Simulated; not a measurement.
M(CO)(OMe) with several metals: PBE0-D4/def2-TZVP single points on relaxed structures, gas phase. Core potentials for Ag, Au, no spin–orbit coupling. Binding counts from free atoms in the multiplicity of their measured ground term, without zero-point energy. Names give formal oxidation states. The structures are stationary points that may keep the symmetry of their start.

| species | atoms | state | geometry | HOMO (eV) | LUMO (eV) | gap (eV) | vertical IE (eV) | vertical triplet (eV) | binding per atom (eV) | point group (within 0.1 Å) |
| --- | --- | --- | --- | --- | --- | --- | --- | --- | --- | --- |
| Au(CO)(OMe) (C2H3AuO2) | 8 | singlet | r2SCAN-D4/def2-SVP | -6.98 | -2.05 | 4.93 | 8.90 | 3.92 | 4.07 | – |
| Ag(CO)(OMe) (C2H3AgO2) | 8 | singlet | B3LYP-D4/def2-SVP | -6.25 | -2.33 | 3.92 | 8.19 | 3.43 | 3.93 | – |

**Question.** Estimate the rows for Cu(CO)(OMe) (C2H3CuO2) (singlet, PBE-D4/def2-SVP geometry).

**Answer.** 
```tsv
species	atoms	state	geometry	HOMO (eV)	LUMO (eV)	gap (eV)	vertical IE (eV)	vertical triplet (eV)	binding per atom (eV)	point group (within 0.1 Å)
Cu(CO)(OMe) (C2H3CuO2)	8	singlet	PBE-D4/def2-SVP	-6.56	-2.30	4.26	8.53	3.23	4.08	–
```

The gap (eV) runs from 3.92 (Ag(CO)(OMe)) to 4.93 (Au(CO)(OMe)). The vertical IE (eV) runs from 8.19 (Ag(CO)(OMe)) to 8.90 (Au(CO)(OMe)). The vertical triplet (eV) runs from 3.23 (Cu(CO)(OMe)) to 3.92 (Au(CO)(OMe)).

Wall-clock times with 8 atoms in the input, where recorded: PBE0-D4/def2-TZVP single point (9 runs), 1.9 to 14 s each; PBE-D4/def2-SVP relaxation, 16 s; r2SCAN-D4/def2-SVP relaxation, 17 s; B3LYP-D4/def2-SVP relaxation, 26 s. They ran on 4 threads of Arm Neoverse V1 or Arm Neoverse V2. This isn't a like-for-like benchmark. The hosts were shared, so the times are rough. The program was a development build.
